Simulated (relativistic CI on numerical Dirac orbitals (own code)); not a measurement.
**Slater and spin-orbit integrals, Sg97+**

These numbers are calculated, not measured: Dirac-Coulomb-Breit CI, KLI orbitals optimised for each configuration, model QED (radiative potential, 1s self-energy scaled to tabulated hydrogen-like ionisation energies), unscaled Slater integrals (own radial code, finite nucleus).

Slater integrals F^k, G^k are unscaled and averaged over j, outside the closed core 1s2; ζ comes from projecting the Hamiltonian with its Breit term on Σ l·s of the shell.

- 2s2.2p5: ζ(2p) = 4.3714e+07 cm⁻¹; <r>(2p) = 0.04246, <r^2>(2p) = 0.002262 (bohr units).
- 2s2.2p4.3s: F^2(2p,2p) = 2.1168e+06, ζ(2p) = 4.406e+07, G^1(2p,3s) = 256160 cm⁻¹; <r>(2p) = 0.0423, <r^2>(2p) = 0.002245, <r>(3s) = 0.1084, <r^2>(3s) = 0.0136 (bohr units).
- 2s2.2p4.3p: F^2(2p,2p) = 2.116e+06, ζ(2p) = 4.4068e+07, F^2(2p,3p) = 632660, G^0(2p,3p) = 284420, G^2(2p,3p) = 285360, ζ(3p) = 1.2573e+07 cm⁻¹; <r>(2p) = 0.04232, <r^2>(2p) = 0.002246, <r>(3p) = 0.1113, <r^2>(3p) = 0.01456 (bohr units).

Averages of the first 10 configurations, taken without configuration mixing, which lowers the lowest level and can move excited configurations by several eV; other configurations of the list can lie among them:

```json
{"Configuration": "2s2.2p5", "Parity": "odd", "States": "6", "Average energy above the lowest level (eV)": "2711.0"}
{"Configuration": "2s.2p6", "Parity": "even", "States": "2", "Average energy above the lowest level (eV)": "8988.3"}
{"Configuration": "2s2.2p4.3s", "Parity": "even", "States": "30", "Average energy above the lowest level (eV)": "22346.7"}
{"Configuration": "2s2.2p4.3p", "Parity": "odd", "States": "90", "Average energy above the lowest level (eV)": "24152.2"}
{"Configuration": "2s2.2p4.3d", "Parity": "even", "States": "150", "Average energy above the lowest level (eV)": "25438.7"}
{"Configuration": "2p6.3s", "Parity": "even", "States": "2", "Average energy above the lowest level (eV)": "34932.4"}
{"Configuration": "2p6.3p", "Parity": "odd", "States": "6", "Average energy above the lowest level (eV)": "36712.5"}
{"Configuration": "2s.2p5.3s", "Parity": "odd", "States": "24", "Average energy above the lowest level (eV)": "28587.4"}
{"Configuration": "2p6.3d", "Parity": "even", "States": "10", "Average energy above the lowest level (eV)": "38001.8"}
{"Configuration": "2s.2p5.3p", "Parity": "even", "States": "72", "Average energy above the lowest level (eV)": "30380.2"}
```

Run time: the calculation behind this took 1.1 s of wall time on one thread (processor not recorded).
